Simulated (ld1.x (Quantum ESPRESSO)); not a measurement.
# Scattering properties, TM potential for Ta

ld1.x (Quantum ESPRESSO) 7.5 input, shortened:

```
&input
   title='Ta', zed=73., rel=1, dft='PZ', iswitch=3,
   config='[Xe] 4f14 5d3.5 6s1.5 6p0'
 /
 &inputp
   pseudotype=2, tm=.true., lloc=0,
   nlcc=.true., new_core_ps=.true., rcore=0.65
 /
3
6P  2  1   0.00   0.00  1.35  1.35  0.0
5D  3  2   3.50   0.00  2.00  2.00  0.0
6S  1  0   1.50   0.00  3.00  3.00  0.0
 &test
   configts(1)='5d3.5 6s1.5 6p0'
 /
```

The phase is arctan(r·u′/u) with u = r·R(r), unwrapped; energies in Ry, scanned from -2 to 5 Ry. A pole is an energy at which the radial function vanishes at the test radius. The pseudo phase is shifted by a multiple of π to meet the all-electron one at the reference energy, and phase errors are pseudo minus all-electron; the curves can meet again beyond the range given. Levels narrower than the energy grid can be missing from the lists of poles.

| channel | radius (bohr) | reference energy (Ry) | poles, all-electron | poles, pseudo | unbroken range about the reference energy with phases within 0.05 rad | phase error 1 Ry above the reference energy (rad) |
| --- | --- | --- | --- | --- | --- | --- |
| s | 3.25 | -0.40 | 0.77 | 0.71, 4.28 | below 1.6 | -0.010 |
| p | 3.25 | -0.10 | 1.90 | -1.37, 2.12 | -1.2 to 3.0 | +0.024 |
| d | 3.25 | -0.24 | 0.06, 3.97 | 0.07, 4.82 | below 1.0 | +0.024 |

Note: ghost state, extra bound levels that the all-electron valence spectrum of the same l lacks: p at -19.0 eV. A true bound ghost makes a file unfit for plane-wave use. The 6p radius (1.35 bohr) lies inside the outermost node of the all-electron wave (1.60 bohr), which a nodeless pseudo-wave cannot match soundly.

Phases in the s channel:

| E (Ry) | all-electron | pseudo |
| --- | --- | --- |
| -2.00 | 1.291 | 1.290 |
| -1.52 | 1.213 | 1.210 |
| -1.04 | 1.020 | 1.016 |
| -0.56 | 0.116 | 0.114 |
| -0.08 | -1.204 | -1.207 |
| 0.40 | -1.481 | -1.489 |
| 0.88 | -1.591 | -1.606 |
| 1.36 | -1.665 | -1.697 |
| 1.84 | -1.739 | -1.823 |
| 2.32 | -1.846 | -2.211 |
| 2.80 | -2.084 | -4.023 |
| 3.28 | -3.021 | -4.511 |
| 3.76 | -4.170 | -4.638 |
| 4.24 | -4.455 | -4.708 |
| 4.72 | -4.564 | -4.765 |

The run behind this took 2 s (wall time) on one thread (processor not recorded).
